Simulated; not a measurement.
Basis-set extrapolation for C2H3AlBF (`F[C]1=C[BH][AlH]1`) (PBE0-D4/def2-TZVP geometry, frozen core). Multiplicity 1, RHF reference.

```csv
,def2-TZVPP,def2-QZVPP
HF,-443.537759,-443.553264
MP2 correlation,-0.717203,-0.772564
CCSD(T) correlation,-0.780685,not run
```

Energies in hartree. Use E(X) = E(∞) + A·exp(−7.88·√X) for Hartree–Fock and E(X) = E(∞) + B·X^(−2.97) for correlation, with X = 3 and 4, and add CCSD(T) minus MP2 of the smaller set to the MP2 limit.

Q: What is the CCSD(T) energy at the basis-set limit?

A: HF limit: -443.553264 + (-0.015505) × 0.13774 = -443.55540. MP2 limit: -0.772564 + (-0.055361) × 0.74074 = -0.81357. Higher-order term: -0.780685 − (-0.717203) = -0.06348. Total: -444.43245 hartree, 299.3 kJ/mol below CCSD(T)/def2-TZVPP.

Wall-clock times of runs on this molecule (8 atoms): PBE0-D4/def2-TZVPP single point, 3.4 s; PBE0-D4/def2-TZVP vibrational analysis, 2.4 min. They ran on 2 threads of Arm Neoverse V1. The hosts were shared with other jobs. The program was a development build.
